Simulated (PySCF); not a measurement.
Spectrum to structure. Method: PySCF, TDDFT CAM-B3LYP/def2-SVPD, vertical, gas phase, core orbitals frozen in the response. Geometries: GFN2-xTB, one conformer each.

```csv
state,E (eV),λ (nm),f
S1,3.75,330.5,0.0010
S2,4.90,253.3,0.0071
S3,5.15,240.9,0.420
S4,5.88,210.8,0.054
S5,6.28,197.3,0.0043
S6,6.62,187.2,0.011
S7,6.69,185.3,0.0062
S8,6.72,184.4,0.022
```

Task: Which structure fits? All have the formula C4H8NPSi.
A. `Cn1ccpc1[SiH3]`
B. `N#C[C@H]1C[Si@H](P)C1`
C. `CC#C/C=N\[SiH2]P`

Result: C. Its S1, at 3.75 eV, is the lowest among the candidates; the nearest of the others has S1 at 5.25 eV. S1 is HOMO-1→LUMO (96%). Löwdin shares by element: HOMO phosphorus 53%, silicon 9%, nitrogen 9%, carbon 6% or more (atoms not listed hold the other 24%); LUMO carbon 53% or more, nitrogen 26% (atoms not listed hold the other 21%). At the same level the other candidates give, for their lowest levels:
- `Cn1ccpc1[SiH3]`: 5.25 eV (f 0.192); 5.65 eV (f 0.020); 5.87 eV (f 0.000); 5.94 eV (f 0.013); 6.38 eV (f 0.027); T1 3.41 eV; HOMO -7.52, LUMO 0.52 eV
- `N#C[C@H]1C[Si@H](P)C1`: 6.36 eV (f 0.001); 6.92 eV (f 0.009); 6.96 eV (f 0.024); 7.20 eV (f 0.288); 7.32 eV (f 0.023); T1 5.77 eV; HOMO -9.21, LUMO 0.59 eV

Conformer computed: `[CH3:1][C:2]#[C:3]/[CH:4]=[N:5]\[SiH2:6][PH2:7]`: C4–N5–Si6–P7 105°, H–P7–Si6–N5 54°, H–P7–Si6–N5 -38°.
Triplets come from the Tamm–Dancoff approximation.

Cost: 3 timed runs behind this (TDDFT CAM-B3LYP/def2-SVPD; inputs of 15 atoms) took 50 to 83 s of wall time each, on one thread of Arm Neoverse N1 or Arm Neoverse V1. The hosts were shared with other jobs, which can slow a run.
